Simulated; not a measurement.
Cu(CO)(vinyl) (C3H3CuO). Total charge 0; singlet. Geometry r2SCAN-D4/def2-SVP, basis def2-TZVP.

| run | HOMO (eV) | LUMO (eV) |
| --- | --- | --- |
| A | -9.43 | 0.03 |
| B | -5.86 | -3.09 |
| C | -5.65 | -3.13 |
| D | -6.75 | -2.32 |
| E | -6.62 | -2.58 |
| F | -5.73 | -3.24 |

LC-ωPBE has ω = 0.4 bohr⁻¹. B3LYP takes the VWN-RPA correlation.

Problem. The runs used B3LYP, BLYP, LC-ωPBE, PBE, PBE0, r2SCAN. Estimate which is which.

Solution. A LC-ωPBE (range-separated); B r2SCAN (0 % exact exchange); C BLYP (0 % exact exchange); D PBE0 (25 % exact exchange); E B3LYP (20 % exact exchange); F PBE (0 % exact exchange). Exact exchange lowers occupied and raises empty levels; among semilocal functionals meta-GGAs tend to open the gap a little, and such runs are hard to tell apart. The gap grows from 2.49 eV (PBE) to 9.46 eV (LC-ωPBE).

Cost: 6 timed runs behind this (inputs of 8 atoms) took 1.6 to 3.6 s of wall time each (median 2 s), on 4 threads of Arm Neoverse V2. The hosts were shared with other jobs. The program was a development build.
